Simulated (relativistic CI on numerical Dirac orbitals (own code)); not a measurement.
**Line list: Forbidden lines, Fl XCVIII**

Calculated at this level of theory: Dirac-Coulomb-Breit CI, separate exchange-only KLI orbitals for each configuration, QED by a radiative potential, unscaled Slater integrals (own radial code, finite nucleus).

Configuration list (outside the closed core [Ne]): 3s2.3p5, 3s2.3p4.3d, 3s.3p6, 3s.3p5.3d, 3s.3p4.3d2, 3p6.3d, 3s2.3p4.4s, 3s2.3p3.3d.4p, 3s2.3p4.4p, 3s.3p4.3d.4s, 3s2.3p4.4d, 3p6.4s, 3s2.3p4.4f, 3s2.3p3.3d.4s, 3s2.3p2.3d2.4s, 3s.3p3.3d2.4s, 3s2.3p2.3d.4s2, 3s2.3p2.3d.4s.4p, 3s2.3p2.3d.4s.4d. Double excitations out of closed p, d and f shells are left out; levels of such configurations are missing from the list, as are those of other unlisted configurations, and high levels can miss mixing partners.

```tsv
λ vac (nm)	Lower	Upper	Type	A (s⁻¹)	log gf
0.30558	3s2.3p4.3d 2D_3/2 [2]	3s.3p4.3d2 6D_3/2 [38]	E2	2.53e+10	-3.85
0.30657	3s2.3p4.3d 2D_3/2 [2]	3s.3p4.3d2 6D_1/2 [37]	E2	2.18e+10	-4.21
0.37565	3s2.3p4.3d 2F_7/2 [7]	3s2.3p4.3d 2F_7/2 [34]	M1	2.39e+10	-3.39
0.37588	3s2.3p4.3d 4F_9/2 [8]	3s2.3p4.3d 2F_7/2 [34]	E2	1.11e+10	-3.73
0.37588	3s2.3p4.3d 4F_9/2 [8]	3s2.3p4.3d 2F_7/2 [34]	M1	9.15e+10	-2.81
0.37708	3s2.3p4.3d 2F_7/2 [7]	3s2.3p4.3d 2D_5/2 [33]	E2	1.22e+10	-3.81
0.37731	3s2.3p4.3d 4F_9/2 [8]	3s2.3p4.3d 2D_5/2 [33]	E2	2.27e+10	-3.54
0.37827	3s2.3p4.3d 2F_7/2 [7]	3s2.3p4.3d 2F_5/2 [32]	M1	1.69e+11	-2.66
0.37875	3s2.3p4.3d 2F_7/2 [7]	3s2.3p4.3d 2G_9/2 [31]	E2	1.83e+10	-3.41
0.37875	3s2.3p4.3d 2F_7/2 [7]	3s2.3p4.3d 2G_9/2 [31]	M1	2.42e+10	-3.28
0.37893	3s2.3p4.3d 2D_3/2 [2]	3s2.3p4.3d 2G_7/2 [17]	E2	7.73e+09	-3.88
0.37899	3s2.3p4.3d 4F_9/2 [8]	3s2.3p4.3d 2G_9/2 [31]	E2	2.58e+10	-3.26
0.37899	3s2.3p4.3d 4F_9/2 [8]	3s2.3p4.3d 2G_9/2 [31]	M1	1.06e+11	-2.64
0.37905	3s2.3p4.3d 2F_7/2 [7]	3s2.3p4.3d 2P_3/2 [30]	E2	3.90e+10	-3.47
0.37929	3s2.3p5 2P°_3/2 [1]	3s2.3p5 2P°_1/2 [13]	E2	6.91e+10	-3.53
0.37929	3s2.3p5 2P°_3/2 [1]	3s2.3p5 2P°_1/2 [13]	M1	2.62e+11	-2.95
0.37992	3s2.3p4.3d 2D_3/2 [2]	3s2.3p4.3d 4F_3/2 [16]	E2	8.98e+09	-4.11
0.38027	3s2.3p4.3d 2F_7/2 [4]	3s2.3p4.3d 4F_5/2 [18]	M1	1.77e+11	-2.64
0.38030	3s2.3p4.3d 4D_5/2 [3]	3s2.3p4.3d 2G_7/2 [17]	E2	1.66e+10	-3.54
0.38030	3s2.3p4.3d 4D_5/2 [3]	3s2.3p4.3d 2G_7/2 [17]	M1	1.85e+10	-3.49
0.38037	3s2.3p4.3d 2F_7/2 [4]	3s2.3p4.3d 2G_7/2 [17]	E2	2.97e+10	-3.29
0.38037	3s2.3p4.3d 2F_7/2 [4]	3s2.3p4.3d 2G_7/2 [17]	M1	1.11e+11	-2.71
0.38076	3s2.3p4.3d 2P_1/2 [9]	3s2.3p4.3d 2F_5/2 [32]	E2	1.66e+10	-3.67
0.38096	3s2.3p4.3d 2F_7/2 [7]	3s2.3p4.3d 4D_7/2 [29]	E2	9.13e+09	-3.80
0.38096	3s2.3p4.3d 2F_7/2 [7]	3s2.3p4.3d 4D_7/2 [29]	M1	8.12e+10	-2.85
0.38120	3s2.3p4.3d 4F_9/2 [8]	3s2.3p4.3d 4D_7/2 [29]	E2	2.60e+10	-3.34
0.38120	3s2.3p4.3d 4F_9/2 [8]	3s2.3p4.3d 4D_7/2 [29]	M1	1.03e+11	-2.75
0.38130	3s2.3p4.3d 4D_5/2 [3]	3s2.3p4.3d 4F_3/2 [16]	M1	1.82e+11	-2.80
0.38153	3s2.3p4.3d 4P_1/2 [5]	3s2.3p4.3d 4F_3/2 [16]	E2	2.24e+10	-3.71
0.38155	3s2.3p4.3d 2P_1/2 [9]	3s2.3p4.3d 2P_3/2 [30]	M1	1.15e+11	-3.00
0.38208	3s2.3p4.3d 2D_5/2 [10]	3s2.3p4.3d 2F_7/2 [34]	E2	2.87e+10	-3.30
0.38208	3s2.3p4.3d 2D_5/2 [10]	3s2.3p4.3d 2F_7/2 [34]	M1	3.05e+10	-3.27
0.38356	3s2.3p4.3d 2D_5/2 [10]	3s2.3p4.3d 2D_5/2 [33]	E2	1.72e+10	-3.64
0.38356	3s2.3p4.3d 2D_5/2 [10]	3s2.3p4.3d 2D_5/2 [33]	M1	8.71e+10	-2.94
0.38360	3s2.3p4.3d 2P_3/2 [11]	3s2.3p4.3d 2F_7/2 [34]	E2	1.18e+10	-3.68
0.38479	3s2.3p4.3d 2D_5/2 [10]	3s2.3p4.3d 2F_5/2 [32]	M1	8.03e+10	-2.97
0.38505	3s2.3p4.3d 2D_3/2 [6]	3s2.3p4.3d 2G_7/2 [17]	E2	9.54e+09	-3.77
0.38509	3s2.3p4.3d 2P_3/2 [11]	3s2.3p4.3d 2D_5/2 [33]	M1	7.83e+10	-2.98
0.38560	3s2.3p4.3d 2D_5/2 [10]	3s2.3p4.3d 2P_3/2 [30]	M1	3.27e+10	-3.53
0.38600	3s2.3p4.3d 2D_5/2 [12]	3s2.3p4.3d 2D_5/2 [33]	M1	1.82e+10	-3.61
0.38608	3s2.3p4.3d 2D_3/2 [6]	3s2.3p4.3d 4F_3/2 [16]	M1	7.57e+10	-3.17
0.38714	3s2.3p4.3d 2P_3/2 [11]	3s2.3p4.3d 2P_3/2 [30]	M1	5.66e+10	-3.29
0.38758	3s2.3p4.3d 2D_5/2 [10]	3s2.3p4.3d 4D_7/2 [29]	M1	1.80e+10	-3.49
0.38775	3s2.3p4.3d 2D_5/2 [12]	3s2.3p4.3d 2G_9/2 [31]	E2	1.37e+10	-3.51
0.39006	3s2.3p4.3d 2D_5/2 [12]	3s2.3p4.3d 4D_7/2 [29]	M1	8.00e+10	-2.84
```

Terms are leading LS components. Brackets give the number of a level in order of energy, since labels repeat. The list gives strong lines, with weight on those to low levels, among the lowest 200 of 2276 levels, so that lines to higher ones, which can be the strongest, are missing. Levels whose partners in the same complex of configurations lie outside the list can be far off, and so can their lines. Rates are taken at the computed energies, electric ones in the length gauge.

At this charge energies of transitions that change n are usually good to better than 1 %, and those within a shell (Δn = 0) to a few per cent.

LS names give the leading component of a level, which can be under half, so a name can repeat, a term be missing and a line seem to break the LS rules.

Time and hardware: the run behind this took 2.3 s of wall time on one thread of Arm Neoverse N1. The host was shared, so the time is rough.
